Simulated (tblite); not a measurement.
Species: C5H5F3OSi.
Atom-mapped SMILES: `[F:1][C:2]([F:3])([F:4])[c:5]1[cH:6][o:7][c:8]([SiH3:9])[cH:10]1` (hydrogens: H11 on C6; H12, H13, H14 on Si9; H15 on C10)

Computed with GFN2-xTB (tblite), gas phase: L-BFGS steps from a force-field or distance-geometry start until the largest atomic force falls under 0.01 eV/Å.

Step 6: E = -904.7921 eV
```
atom  x, y, z in Å  |  force x, y, z in eV/Å
F1     -3.3252   -0.1261   -0.9383    0.011  -0.075  -0.040
C2     -2.5357    0.5823   -0.1117    0.009   0.043   0.018
F3     -3.1796    0.6033    1.0730    0.049  -0.035   0.041
F4     -2.5525    1.8429   -0.5633    0.074   0.016  -0.014
C5     -1.1615    0.0218   -0.0115    0.055   0.021   0.023
C6     -0.8269   -1.2824    0.2342    0.024  -0.079   0.008
O7      0.4956   -1.4216    0.2627   -0.025   0.028  -0.009
C8      1.0623   -0.2103    0.0387   -0.085  -0.014   0.010
Si9     2.9416   -0.1079    0.0192    0.089   0.032   0.002
C10     0.0701    0.7162   -0.1334   -0.048   0.052  -0.025
H11    -1.4325   -2.1533    0.3950    0.002   0.021  -0.010
H12     3.3178    1.2788   -0.2317   -0.072   0.076  -0.012
H13     3.4665   -0.5369    1.3134   -0.054  -0.046   0.047
H14     3.4718   -0.9608   -1.0419   -0.061  -0.063  -0.029
H15     0.1839    1.7620   -0.3262    0.031   0.024  -0.010
```

Step 7: E = -904.7938 eV
```
atom  x, y, z in Å  |  force x, y, z in eV/Å
F1     -3.3240   -0.1292   -0.9385    0.035  -0.020  -0.004
C2     -2.5352    0.5820   -0.1113    0.055   0.009   0.013
F3     -3.1785    0.6022    1.0744    0.058  -0.025  -0.003
F4     -2.5476    1.8432   -0.5631    0.037  -0.024  -0.004
C5     -1.1591    0.0218   -0.0115    0.023  -0.014   0.026
C6     -0.8231   -1.2834    0.2341   -0.034   0.006  -0.002
O7      0.4988   -1.4220    0.2631   -0.053   0.033  -0.014
C8      1.0621   -0.2104    0.0387   -0.034   0.021   0.001
Si9     2.9398   -0.1064    0.0191    0.097   0.024   0.003
C10     0.0715    0.7173   -0.1347   -0.071   0.028  -0.009
H11    -1.4339   -2.1497    0.3938    0.006  -0.021  -0.002
H12     3.3123    1.2808   -0.2319   -0.061   0.078  -0.012
H13     3.4617   -0.5392    1.3127   -0.043  -0.041   0.057
H14     3.4663   -0.9626   -1.0403   -0.049  -0.063  -0.041
H15     0.1845    1.7636   -0.3265    0.036   0.010  -0.010
```

Step 8: E = -904.7953 eV
```
atom  x, y, z in Å  |  force x, y, z in eV/Å
F1     -3.3221   -0.1323   -0.9387    0.055   0.030   0.028
C2     -2.5339    0.5818   -0.1108    0.083  -0.034   0.004
F3     -3.1764    0.6006    1.0757    0.056  -0.012  -0.033
F4     -2.5427    1.8430   -0.5631    0.004  -0.050   0.004
C5     -1.1568    0.0214   -0.0110   -0.049   0.014   0.011
C6     -0.8206   -1.2836    0.2338   -0.078   0.005   0.004
O7      0.5006   -1.4218    0.2633   -0.050   0.034  -0.016
C8      1.0616   -0.2100    0.0388    0.029   0.050  -0.008
Si9     2.9399   -0.1046    0.0191    0.061   0.010   0.002
C10     0.0715    0.7185   -0.1359   -0.037   0.016   0.007
H11    -1.4351   -2.1472    0.3928    0.017  -0.036   0.002
H12     3.3065    1.2841   -0.2324   -0.049   0.068  -0.010
H13     3.4568   -0.5419    1.3132   -0.033  -0.032   0.054
H14     3.4607   -0.9654   -1.0397   -0.038  -0.051  -0.039
H15     0.1857    1.7653   -0.3271    0.029  -0.011  -0.008
```

Step 9: E = -904.7968 eV
```
atom  x, y, z in Å  |  force x, y, z in eV/Å
F1     -3.3188   -0.1352   -0.9384    0.060   0.062   0.043
C2     -2.5311    0.5809   -0.1102    0.064  -0.049  -0.009
F3     -3.1728    0.5986    1.0766    0.042   0.002  -0.041
F4     -2.5369    1.8419   -0.5630   -0.027  -0.054   0.006
C5     -1.1553    0.0215   -0.0102   -0.041  -0.010   0.001
C6     -0.8191   -1.2842    0.2337   -0.082   0.077  -0.004
O7      0.5017   -1.4208    0.2631   -0.031   0.030  -0.015
C8      1.0613   -0.2084    0.0387    0.066   0.059  -0.015
Si9     2.9411   -0.1025    0.0192    0.007  -0.006   0.000
C10     0.0712    0.7204   -0.1372   -0.002  -0.022   0.028
H11    -1.4360   -2.1451    0.3917    0.012  -0.069   0.010
H12     3.2988    1.2893   -0.2332   -0.034   0.042  -0.005
H13     3.4504   -0.5458    1.3150   -0.022  -0.016   0.038
H14     3.4534   -0.9697   -1.0398   -0.027  -0.028  -0.027
H15     0.1876    1.7671   -0.3278    0.016  -0.017  -0.009
```

Problem. Estimate the geometry and energy of step 10. (The exact step hangs on the optimiser's Hessian estimate; all steps are aligned on step 9, rigid shifts and turns removed.)

Solution. E = -904.7980 eV, largest force 0.073 eV/Å
```
atom  x, y, z in Å  |  force x, y, z in eV/Å
F1     -3.3152   -0.1366   -0.9375    0.041   0.054   0.027
C2     -2.5278    0.5797   -0.1098    0.035  -0.037  -0.011
F3     -3.1691    0.5970    1.0766    0.023   0.010  -0.021
F4     -2.5326    1.8400   -0.5628   -0.040  -0.029  -0.001
C5     -1.1540    0.0213   -0.0095   -0.047   0.026  -0.016
C6     -0.8192   -1.2834    0.2335   -0.053   0.023   0.007
O7      0.5018   -1.4192    0.2625   -0.004   0.018  -0.011
C8      1.0617   -0.2064    0.0384    0.064   0.033  -0.013
Si9     2.9426   -0.1009    0.0192   -0.032  -0.015  -0.002
C10     0.0708    0.7214   -0.1377    0.045  -0.009   0.032
H11    -1.4366   -2.1447    0.3910    0.025  -0.055   0.008
H12     3.2919    1.2942   -0.2339   -0.021   0.009   0.001
H13     3.4448   -0.5491    1.3172   -0.015   0.000   0.017
H14     3.4470   -0.9737   -1.0404   -0.019  -0.005  -0.011
H15     0.1894    1.7681   -0.3286    0.000  -0.025  -0.006
```

The energy changes by -0.0012 eV. The first-order estimate −F·Δx gives -0.0017 eV and the mean of the old and new forces, exact on a quadratic surface, -0.0012 eV. The step makes an angle of 65° with the force vector and moves no atom by more than 0.009 Å.

What follows is the cost of the whole relaxation. Time: 0.22 s of wall time. Hardware: one thread, Arm Neoverse N1 (aarch64), no GPU, shared host.
